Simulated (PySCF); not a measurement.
Several orderings of computed values.

Each SMILES stands for a single optimised conformer of the isolated species, non-relativistic unless stated. Electronic properties by PySCF.

Dipoles, sizes and rotational constants follow the conformer. The torsions of the flexible species, by atom-mapped SMILES:
- `[CH3:1][CH2:2][AsH:3][SiH3:4]`: C1–C2–As3–Si4 -72°
- `[F:1][C:2]([F:3])([F:4])[p:5]1[pH:6][p:7]1[SiH3:8]`: F1–C2–P5–P6 150°
- `[CH3:1][O:2][B:3]([O:4][CH3:5])[O:6][GeH3:7]`: C1–O2–B3–O4 -1°, O2–B3–O4–C5 180°, O2–B3–O6–Ge7 0°
- `[CH3:1]/[N:2]=[CH:3]\[C:4]1=[O+:5][BH2-:6][O:7][CH:8]=[CH:9]1`: N2–C3–C4–O5 -2°
- `[SiH3:1][PH:2][BH:3][Cl:4]`: Si1–P2–B3–Cl4 130°

The conformers of `N#CC[C@@H]1CCOBO1` aren't listed.

Problem. Rank by static isotropic polarisability, lowest first (CAM-B3LYP/def2-SVPD at PBE0-D3(BJ)/def2-SVP geometries).
A. `C[O+]1[AlH2-][O+]([AlH-]1[C]#C)C`
B. `[SiH3][AsH]CC`
C. `N#CC[C@@H]1CCOBO1`
D. `FC(F)(F)p1[pH]p1[SiH3]`

Solution. C (78.9 au), B (88.6 au), A (103.2 au), D (118.8 au).

Problem. Rank by smallest rotational constant, lowest first (PBE0-D3(BJ)/def2-SVP).
A. `[SiH3]PBCl`
B. `[BH2-]1OC=CC(/C=N\C)=[O+]1`
C. `C#[C][AlH-]1[O+](C)[AlH2-][O+]1C`
D. `CC[AsH][SiH3]`
E. `FC(F)(F)P1PP1[SiH3]`
F. `COB(OC)[O][GeH3]`

Solution. E (0.592 GHz), F (0.734 GHz), C (0.827 GHz), B (0.905 GHz), A (1.196 GHz), D (1.708 GHz).

Problem. Rank by HOMO energy, highest first (CAM-B3LYP/def2-SVPD at PBE0-D3(BJ)/def2-SVP geometries).
A. `N#CC[C@@H]1CCOBO1`
B. `C#[C][AlH-]1[O+](C)[AlH2-][O+]1C`
C. `FC(F)(F)p1[pH]p1[SiH3]`
D. `COB(OC)[O][GeH3]`
E. `CC[AsH][SiH3]`

Solution. E (-8.23 eV), C (-8.90 eV), B (-9.16 eV), D (-9.62 eV), A (-10.32 eV).

Problem. Rank by lowest singlet excitation, highest first (TDDFT CAM-B3LYP/def2-SVPD at PBE0-D3(BJ)/def2-SVP geometries).
A. `COB([O][GeH3])OC`
B. `CC[AsH][SiH3]`
C. `FC(F)(p1p([SiH3])[pH]1)F`
D. `N#CC[C@@H]1CCOBO1`
E. `C#[C][AlH-]1[O+](C)[AlH2-][O+]1C`

Solution. D (7.62 eV), A (7.46 eV), B (5.88 eV), E (5.67 eV), C (5.26 eV).

Problem. Rank by electronic spatial extent ⟨r²⟩ about the centre of nuclear charge, lowest first (CAM-B3LYP/def2-SVPD at PBE0-D3(BJ)/def2-SVP geometries).
A. `COB(OC)[O][GeH3]`
B. `CC[AsH][SiH3]`
C. `FC(p1p([SiH3])[pH]1)(F)F`
D. `C#[C][AlH-]1[O+](C)[AlH2-][O+]1C`

Solution. B (769 bohr²), A (1471 bohr²), D (1503 bohr²), C (1907 bohr²).

Problem. Give the two extremes of that set in Å².

Solution. `CC[AsH][SiH3]`: 215 Å²; `FC(F)(F)p1[pH]p1[SiH3]`: 534 Å².

Problem. Rank by lowest triplet excitation (Tamm–Dancoff), highest first (TDA CAM-B3LYP/def2-SVPD at PBE0-D3(BJ)/def2-SVP geometries).
A. `COB(OC)[O][GeH3]`
B. `N#CC[C@@H]1CCOBO1`
C. `[AsH]([SiH3])CC`
D. `C[O+]1[AlH2-][O+]([AlH-]1[C]#C)C`
E. `FC(F)(F)p1[pH]p1[SiH3]`

Solution. A (7.15 eV), B (6.29 eV), C (5.11 eV), D (4.80 eV), E (4.42 eV).

Problem. Give the two extremes of that set in kJ/mol.

Solution. `FC(F)(F)p1[pH]p1[SiH3]`: 427 kJ/mol; `COB(OC)[O][GeH3]`: 690 kJ/mol.

Wall times: PBE0-D3(BJ)/def2-SVP geometry optimisation (6 runs, 9 to 18 atoms), 20 s to 5.1 min each; TDDFT CAM-B3LYP/def2-SVPD (5 runs, 12 to 18 atoms), 46 s to 12 min each. They ran on one thread of various AMD EPYC and Arm Neoverse processors. Each time covers all that its run computed. The hosts were shared, so the times are rough.
